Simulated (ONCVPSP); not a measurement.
Scattering properties, ONCV potential for nobelium

nobelium, optimised norm-conserving Vanderbilt (ONCV), made with ONCVPSP 4.0.1 (PW91, scalar-relativistic). Core [Xe] 4f14 5d10, reference 5f14 6s2 6p6 7s2. Waves: 6s+7s: rc 2.05 bohr, ncon 4, nbas 7, qcut 6.4 1/bohr, 2 projectors; 6p: rc 1.80 bohr, ncon 4, nbas 8, qcut 7.4 1/bohr, 2 projectors, debl 3.5 Ha; d scattering state at 0.1 Ha: rc 2.10 bohr, ncon 4, nbas 8, qcut 4 1/bohr, 2 projectors, debl 0.5 Ha; 5f: rc 1.10 bohr, ncon 4, nbas 8, qcut 18.5 1/bohr, 2 projectors, debl 0.6 Ha. Local part: polynomial inside 0.75 bohr (lpopt 5, dvloc0 3 Ha). Core correction: Teter function fitted to the true core (icmod 2), fcfact 0.45.

In the d channel the program set the typed energies aside and used 0.050, 0.550 Ha.

The phase is arctan(r·R′/R) of the radial function R(r), unwrapped; energies in Ha, scanned from -4 to 5 Ha. A pole is an energy at which the radial function vanishes at the test radius. The pseudo phase is shifted by a multiple of π to meet the all-electron one at the reference energy, and phase errors are pseudo minus all-electron; the curves can meet again beyond the range given. Levels narrower than the energy grid can be missing from the lists of poles.

**Question.** For each channel, where are the poles, and over which energies does the pseudopotential scatter like the atom?

**Answer.**

| channel | radius (bohr) | reference energy (Ha) | poles, all-electron | poles, pseudo | unbroken range about the reference energy with phases within 0.05 rad | phase error 1 Ha above the reference energy (rad) |
| --- | --- | --- | --- | --- | --- | --- |
| s | 2.08 | -0.15 | -2.15, 4.16 | -2.15, 3.19, 4.66 | below 3.1 | -0.004 |
| p | 1.83 | -0.94 | 0.32 | 0.32 | the whole range | -0.000 |
| d | 2.13 | 0.05 | 1.64 | 1.63 | below 3.7 | -0.000 |
| f | 1.12 | -0.21 | 2.54 | 2.54 | the whole range | +0.000 |

Note: ghosts flagged at negative energy: s at -741.5 eV, p at -409.8 eV, d at -113.8 eV; GHOST(+) flagged for s at 93.8 eV. A true bound ghost makes a file unfit for plane-wave use.

Phases in the s channel:

```json
{"E (Ha)": "-3.98", "all-electron": "1.297", "pseudo": "1.297"}
{"E (Ha)": "-3.74", "all-electron": "1.272", "pseudo": "1.272"}
{"E (Ha)": "-3.50", "all-electron": "1.238", "pseudo": "1.238"}
{"E (Ha)": "-3.26", "all-electron": "1.183", "pseudo": "1.182"}
{"E (Ha)": "-3.02", "all-electron": "1.076", "pseudo": "1.076"}
{"E (Ha)": "-2.78", "all-electron": "0.762", "pseudo": "0.762"}
{"E (Ha)": "-2.54", "all-electron": "-0.683", "pseudo": "-0.683"}
{"E (Ha)": "-2.30", "all-electron": "-1.442", "pseudo": "-1.442"}
{"E (Ha)": "-2.06", "all-electron": "-1.623", "pseudo": "-1.623"}
{"E (Ha)": "-1.82", "all-electron": "-1.708", "pseudo": "-1.708"}
{"E (Ha)": "-1.58", "all-electron": "-1.767", "pseudo": "-1.767"}
{"E (Ha)": "-1.34", "all-electron": "-1.818", "pseudo": "-1.818"}
{"E (Ha)": "-1.10", "all-electron": "-1.869", "pseudo": "-1.869"}
{"E (Ha)": "-0.86", "all-electron": "-1.927", "pseudo": "-1.928"}
{"E (Ha)": "-0.62", "all-electron": "-2.000", "pseudo": "-2.000"}
{"E (Ha)": "-0.38", "all-electron": "-2.096", "pseudo": "-2.096"}
{"E (Ha)": "-0.14", "all-electron": "-2.238", "pseudo": "-2.238"}
{"E (Ha)": "0.10", "all-electron": "-2.459", "pseudo": "-2.459"}
{"E (Ha)": "0.34", "all-electron": "-2.813", "pseudo": "-2.814"}
{"E (Ha)": "0.58", "all-electron": "-3.296", "pseudo": "-3.298"}
{"E (Ha)": "0.82", "all-electron": "-3.743", "pseudo": "-3.747"}
{"E (Ha)": "1.06", "all-electron": "-4.043", "pseudo": "-4.048"}
{"E (Ha)": "1.30", "all-electron": "-4.228", "pseudo": "-4.233"}
{"E (Ha)": "1.54", "all-electron": "-4.348", "pseudo": "-4.353"}
{"E (Ha)": "1.78", "all-electron": "-4.430", "pseudo": "-4.436"}
{"E (Ha)": "2.02", "all-electron": "-4.489", "pseudo": "-4.497"}
{"E (Ha)": "2.26", "all-electron": "-4.534", "pseudo": "-4.544"}
{"E (Ha)": "2.50", "all-electron": "-4.570", "pseudo": "-4.584"}
{"E (Ha)": "2.74", "all-electron": "-4.600", "pseudo": "-4.620"}
{"E (Ha)": "2.98", "all-electron": "-4.625", "pseudo": "-4.658"}
{"E (Ha)": "3.22", "all-electron": "-4.646", "pseudo": "-4.723"}
{"E (Ha)": "3.46", "all-electron": "-4.665", "pseudo": "-7.117"}
{"E (Ha)": "3.70", "all-electron": "-4.682", "pseudo": "-7.744"}
{"E (Ha)": "3.94", "all-electron": "-4.698", "pseudo": "-7.792"}
{"E (Ha)": "4.18", "all-electron": "-4.713", "pseudo": "-7.818"}
{"E (Ha)": "4.42", "all-electron": "-4.728", "pseudo": "-7.837"}
{"E (Ha)": "4.66", "all-electron": "-4.743", "pseudo": "-7.854"}
{"E (Ha)": "4.90", "all-electron": "-4.757", "pseudo": "-7.869"}
```

The ONCVPSP run behind this needed 9.3 s of wall time on one thread (processor not recorded).
